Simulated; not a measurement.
The numbers below are computed, except where a source is named.
Polarisability of the neptunium ion Np+, [Rn] 5f4 6d1 7s1, at imaginary frequency. Level of theory: scalar-relativistic Kohn-Sham, LDA (Slater exchange, VWN5 correlation), spin-unpolarised, spherical densities, finite nucleus; Fermi nuclear charge, rms radius 5.7436 fm (a radial shooting solver on a logarithmic mesh with Libxc functionals). Response by self-consistent Sternheimer equations with the Hartree and adiabatic LDA kernel, the relativistic mass of each level held fixed and spin-orbit coupling left out.

w (hartree),alpha1(iw) (bohr^3)
0.00266,66.92
0.0143,66.44
0.0360,63.90
0.0697,57.32
0.118,46.60
0.186,34.55
0.280,24.26
0.413,16.79
0.605,11.59
0.892,7.825
1.35,4.953
2.12,2.814
3.59,1.366
6.94,0.5070
17.5,0.1135

Static values: alpha1 = 66.94 bohr^3 (9.920 angstrom^3; uncoupled 115.9).

Time and hardware: the calculation behind this took 3.6 s on one thread (processor not recorded).
